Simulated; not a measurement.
Relaxation of [BF]+ (multiplicity 2; pre-relaxed with PBE0/def2-TZVP). Method: frozen-core CCSD(T)/def2-TZVP, unrestricted as run.

Input:
```yaml
crystal:
  periodic: [false, false, false]
  atoms:
    - { symbol: B, position_ang: [-0.336745, -0.268319, -0.42672] }
    - { symbol: F, position_ang: [0.336745, 0.268319, 0.42672] }
basis:
  gaussian: { orbitals: def2-TZVP }
correlation:
  method: ccsd_t
scf:
  omitted_lower_state_checks: [cluster_reference, increment]
total_charge: 1
magnetization:
  spin_polarized: true
  initial_magnetization: 1
relax:
  f_tol: 0.004
  max_steps: 150
  escape_saddle: false
```

Output:

```
[...]
perturbative tasks: 1120 of 11200
perturbative tasks: 1680 of 11200
perturbative tasks: 2240 of 11200
perturbative tasks: 2800 of 11200
perturbative tasks: 3360 of 11200
perturbative tasks: 3920 of 11200
perturbative tasks: 4480 of 11200
perturbative tasks: 5040 of 11200
perturbative tasks: 5600 of 11200
perturbative tasks: 6160 of 11200
perturbative tasks: 6720 of 11200
perturbative tasks: 7280 of 11200
perturbative tasks: 7840 of 11200
perturbative tasks: 8400 of 11200
perturbative tasks: 8960 of 11200
perturbative tasks: 9520 of 11200
perturbative tasks: 10080 of 11200
perturbative tasks: 10640 of 11200
perturbative correction -0.26268858 eV, -0.0096536274 hartree
the calculation of the forces begins
relax step   1: F+E_penalty+E_count = -3376.94906045 eV  Δ(F+E_penalty+E_count) = +0.000e0 eV  max|allowed force component| = 3.069e-1 eV/Å  Δτ_max = 0.0000 Å  (90 SCF iters, accepted)
these checks for a lower state are left out or cut short: starts, cluster_reference, orbital_swaps, neighbouring_geometries, increment
integrals: 0.04 GiB planned
436 factors; integrals over basis functions are off by at most 3.9e-4 eV
mean field: 0.09 GiB planned
mean field evaluation 32: about -3368.8154 eV, gradient 6.0e-6 eV
mean field -3368.81537479 eV, -123.8016815584 hartree, gradient 6.0e-6 eV, S^2 0.753433; 0 other end points of the search recorded, 0 dependent functions left out
2 core orbitals not correlated
reference -3368.81537479 eV, -123.8016815584 hartree; 5, 4 occupied and 55, 56 virtual orbitals, 436 factors
densities: 0.25 GiB planned
second order -7.82253559 eV of doubles, -0.00000000 eV of singles
coupled cluster: 0.19 GiB planned
cycle   1  -7.63103670 eV  change    1.9e-1 eV  update   7.3e-2  0.23 s
cycle   2  -7.82065496 eV  change   -1.9e-1 eV  update   2.3e-2  0.21 s
cycle   3  -7.87984162 eV  change   -5.9e-2 eV  update   1.4e-2  0.20 s
cycle   4  -7.87123776 eV  change    8.6e-3 eV  update   3.2e-3  0.20 s
cycle   5  -7.87004569 eV  change    1.2e-3 eV  update   1.2e-3  0.20 s
cycle   6  -7.87069604 eV  change   -6.5e-4 eV  update   4.2e-4  0.20 s
cycle   7  -7.87078367 eV  change   -8.8e-5 eV  update   2.0e-4  0.21 s
cycle   8  -7.87079623 eV  change   -1.3e-5 eV  update   6.0e-5  0.21 s
cycle   9  -7.87081087 eV  change   -1.5e-5 eV  update   1.9e-5  0.21 s
cycle  10  -7.87080390 eV  change    7.0e-6 eV  update   7.2e-6  0.22 s
cycle  11  -7.87081031 eV  change   -6.4e-6 eV  update   2.8e-6  0.22 s
perturbative tasks: 0 of 11200
perturbative tasks: 560 of 11200
perturbative tasks: 1120 of 11200
perturbative tasks: 1680 of 11200
perturbative tasks: 2240 of 11200
perturbative tasks: 2800 of 11200
perturbative tasks: 3360 of 11200
perturbative tasks: 3920 of 11200
perturbative tasks: 4480 of 11200
perturbative tasks: 5040 of 11200
perturbative tasks: 5600 of 11200
perturbative tasks: 6160 of 11200
perturbative tasks: 6720 of 11200
perturbative tasks: 7280 of 11200
perturbative tasks: 7840 of 11200
perturbative tasks: 8400 of 11200
perturbative tasks: 8960 of 11200
perturbative tasks: 9520 of 11200
perturbative tasks: 10080 of 11200
perturbative tasks: 10640 of 11200
perturbative correction -0.26405578 eV, -0.0097038708 hartree
the calculation of the forces begins
relax step   2: F+E_penalty+E_count = -3376.95024087 eV  Δ(F+E_penalty+E_count) = -1.180e-3 eV  max|allowed force component| = 7.903e-2 eV/Å  Δτ_max = 0.0022 Å  (28 SCF iters, accepted)
these checks for a lower state are left out or cut short: starts, cluster_reference, orbital_swaps, neighbouring_geometries, increment
integrals: 0.04 GiB planned
436 factors; integrals over basis functions are off by at most 3.9e-4 eV
mean field: 0.09 GiB planned
mean field -3368.81313602 eV, -123.8015992850 hartree, gradient 5.9e-6 eV, S^2 0.753429; 0 other end points of the search recorded, 0 dependent functions left out
2 core orbitals not correlated
reference -3368.81313602 eV, -123.8015992850 hartree; 5, 4 occupied and 55, 56 virtual orbitals, 436 factors
densities: 0.25 GiB planned
second order -7.82488057 eV of doubles, -0.00000000 eV of singles
coupled cluster: 0.19 GiB planned
cycle   1  -7.63223932 eV  change    1.9e-1 eV  update   7.3e-2  0.22 s
cycle   2  -7.82233300 eV  change   -1.9e-1 eV  update   2.4e-2  0.20 s
cycle   3  -7.88171175 eV  change   -5.9e-2 eV  update   1.4e-2  0.20 s
cycle   4  -7.87309404 eV  change    8.6e-3 eV  update   3.2e-3  0.20 s
cycle   5  -7.87188985 eV  change    1.2e-3 eV  update   1.2e-3  0.22 s
cycle   6  -7.87254232 eV  change   -6.5e-4 eV  update   4.2e-4  0.22 s
cycle   7  -7.87263018 eV  change   -8.8e-5 eV  update   2.0e-4  0.22 s
cycle   8  -7.87264281 eV  change   -1.3e-5 eV  update   6.1e-5  0.22 s
cycle   9  -7.87265739 eV  change   -1.5e-5 eV  update   1.9e-5  0.21 s
cycle  10  -7.87265054 eV  change    6.9e-6 eV  update   7.3e-6  0.19 s
cycle  11  -7.87265704 eV  change   -6.5e-6 eV  update   2.8e-6  0.21 s
perturbative tasks: 0 of 11200
perturbative tasks: 560 of 11200
perturbative tasks: 1120 of 11200
perturbative tasks: 1680 of 11200
perturbative tasks: 2240 of 11200
perturbative tasks: 2800 of 11200
perturbative tasks: 3360 of 11200
perturbative tasks: 3920 of 11200
perturbative tasks: 4480 of 11200
perturbative tasks: 5040 of 11200
perturbative tasks: 5600 of 11200
perturbative tasks: 6160 of 11200
perturbative tasks: 6720 of 11200
perturbative tasks: 7280 of 11200
perturbative tasks: 7840 of 11200
perturbative tasks: 8400 of 11200
perturbative tasks: 8960 of 11200
perturbative tasks: 9520 of 11200
perturbative tasks: 10080 of 11200
perturbative tasks: 10640 of 11200
perturbative correction -0.26453326 eV, -0.0097214181 hartree
the calculation of the forces begins
relax step   3: F+E_penalty+E_count = -3376.95032632 eV  Δ(F+E_penalty+E_count) = -8.545e-5 eV  max|allowed force component| = 1.084e-3 eV/Å  Δτ_max = 0.0008 Å  (29 SCF iters, accepted)
these checks for a lower state are left out or cut short: cluster_reference, increment
integrals: 0.04 GiB planned
436 factors; integrals over basis functions are off by at most 3.9e-4 eV
mean field: 0.09 GiB planned
mean field evaluation 64: about -3361.3441 eV, gradient 8.5e-1 eV
mean field -3368.81313602 eV, -123.8015992850 hartree, gradient 5.9e-6 eV, S^2 0.753429; 3 other end points of the search recorded, 0 dependent functions left out
2 core orbitals not correlated
reference -3368.81313602 eV, -123.8015992850 hartree; 5, 4 occupied and 55, 56 virtual orbitals, 436 factors
densities: 0.25 GiB planned
second order -7.82488057 eV of doubles, -0.00000000 eV of singles
coupled cluster: 0.19 GiB planned
cycle   1  -7.63223932 eV  change    1.9e-1 eV  update   7.3e-2  0.28 s
cycle   2  -7.82233300 eV  change   -1.9e-1 eV  update   2.4e-2  0.42 s
cycle   3  -7.88171175 eV  change   -5.9e-2 eV  update   1.4e-2  0.41 s
cycle   4  -7.87309404 eV  change    8.6e-3 eV  update   3.2e-3  0.27 s
cycle   5  -7.87188985 eV  change    1.2e-3 eV  update   1.2e-3  0.20 s
cycle   6  -7.87254232 eV  change   -6.5e-4 eV  update   4.2e-4  0.20 s
cycle   7  -7.87263018 eV  change   -8.8e-5 eV  update   2.0e-4  0.22 s
cycle   8  -7.87264281 eV  change   -1.3e-5 eV  update   6.1e-5  0.20 s
cycle   9  -7.87265739 eV  change   -1.5e-5 eV  update   1.9e-5  0.22 s
cycle  10  -7.87265054 eV  change    6.9e-6 eV  update   7.3e-6  0.22 s
cycle  11  -7.87265704 eV  change   -6.5e-6 eV  update   2.8e-6  0.20 s
perturbative tasks: 0 of 11200
perturbative tasks: 560 of 11200
perturbative tasks: 1120 of 11200
perturbative tasks: 1680 of 11200
perturbative tasks: 2240 of 11200
perturbative tasks: 2800 of 11200
perturbative tasks: 3360 of 11200
perturbative tasks: 3920 of 11200
perturbative tasks: 4480 of 11200
perturbative tasks: 5040 of 11200
perturbative tasks: 5600 of 11200
perturbative tasks: 6160 of 11200
perturbative tasks: 6720 of 11200
perturbative tasks: 7280 of 11200
perturbative tasks: 7840 of 11200
perturbative tasks: 8400 of 11200
perturbative tasks: 8960 of 11200
perturbative tasks: 9520 of 11200
perturbative tasks: 10080 of 11200
perturbative tasks: 10640 of 11200
perturbative correction -0.26453326 eV, -0.0097214181 hartree
the calculation of the forces begins
Total energy: -3376.95032632 eV, -124.1006355133 hartree
Atom 0 at    -0.338362    -0.269608    -0.428769 Å, force    -0.000856    -0.000682    -0.001084 eV/Å
Atom 1 at     0.338362     0.269608     0.428769 Å, force     0.000856     0.000682     0.001084 eV/Å
Dipole moment:    -0.397908    -0.317054    -0.504226 e Å
Checks for a lower state left out: cluster_reference, increment
```

Vibrations at the relaxed geometry, end of the output:

```
perturbative tasks: 560 of 11200
perturbative tasks: 1120 of 11200
perturbative tasks: 1680 of 11200
perturbative tasks: 2240 of 11200
perturbative tasks: 2800 of 11200
perturbative tasks: 3360 of 11200
perturbative tasks: 3920 of 11200
perturbative tasks: 4480 of 11200
perturbative tasks: 5040 of 11200
perturbative tasks: 5600 of 11200
perturbative tasks: 6160 of 11200
perturbative tasks: 6720 of 11200
perturbative tasks: 7280 of 11200
perturbative tasks: 7840 of 11200
perturbative tasks: 8400 of 11200
perturbative tasks: 8960 of 11200
perturbative tasks: 9520 of 11200
perturbative tasks: 10080 of 11200
perturbative tasks: 10640 of 11200
perturbative correction -0.26374059 eV, -0.0096922879 hartree
the calculation of the forces begins
Total energy: -3376.95032638 eV, -124.1006355154 hartree
Atom 0 at    -0.338362    -0.269608    -0.428769 Å, force    -0.000854    -0.000680    -0.001082 eV/Å
Atom 1 at     0.338362     0.269608     0.428769 Å, force     0.000854     0.000680     0.001082 eV/Å
Dipole moment:    -0.397908    -0.317054    -0.504226 e Å
Vibrations: 1699.67 cm⁻¹, zero-point energy 0.105366 eV
Checks for a lower state left out: cluster_reference, increment
```

Outcome: the intended bonds are there; minimum. No other multiplicity that converged ends lower. <S²> of the reference = 0.75. Bonds are judged by distance (1.2 times the sum of covalent radii, 1.32 for bridging hydrogen, 1.5 where pieces are held stiffly; atoms across a flat four-ring of two O, N, S or halogen bridges, and doubly bridged s-block atoms, are not joined).
